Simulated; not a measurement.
Reaction (formal exchange of groups at the Si–C bond): `OC#C[SiH3]` + `B[CH2][SnH3]` → `[SiH3]B[CH2][SnH3]` + `C#CO`

Isolated molecules relaxed with PBE0-D4/def2-TZVP; ΔE leaves out vibrations. CCSD(T)/CBS is the MP2 limit (def2-TZVPP, def2-QZVPP) plus CCSD(T) − MP2 in def2-TZVPP, frozen cores. This one scheme is used for every species. def2 core potentials past Kr. For Sn outer-core shells are correlated without core-valence functions, which leaves a few kJ/mol of doubt a bond. One conformer a species, not always the lowest.

| species | CCSD(T)/CBS(def2) energy (Eh) |
| --- | --- |
| `OC#C[SiH3]` | -442.68068 |
| `B[CH2][SnH3]` | -281.04910 |
| `[SiH3]B[CH2][SnH3]` | -571.32551 |
| `C#CO` | -152.38380 |

Problem. Work out ΔE.

Solution. ΔE = (-571.32551) + (-152.38380) − (-442.68068) − (-281.04910) = 0.02047 Eh = +53.7 kJ/mol.

Largest T1 diagnostic among the species: 0.013.

The D4 term adds −7.1 kJ/mol with B3LYP and −4.0 kJ/mol with PBE0; it sums over pairs of atoms, weighted by their polarisabilities, and B3LYP, whose exchange is more repulsive, gets the larger term. Leaving LDA and LC-ωPBE aside and taking each functional with its dispersion term where it has one, the values, not all of them listed here, spread over 17.4 kJ/mol, from PBE-D4 to B2PLYP. LDA lies −6.7 kJ/mol from PBE without D4. From BLYP to BHLYP (50 % exact exchange), in def2-TZVPP and without D4, ΔE moves by +4.8 kJ/mol.

B3LYP here is the variant with VWN-RPA as its local correlation; programs differ in this.

Wall times of runs on species here (5 to 13 atoms): PBE-D4/def2-TZVPP single point (4 runs), 0.5 to 3.2 s each; LC-wPBE/def2-TZVPP single point (4 runs), 0.55 to 3.6 s each; PBE0-D4/def2-TZVP relaxation (4 runs), 3.5 to 99 s each; PBE0-D4/def2-TZVP vibrational analysis (4 runs), 10 s to 3.9 min each. They ran on 2 to 4 threads of various Arm Neoverse and Intel Xeon processors (where recorded). Some hosts were shared, and the program was a development build.
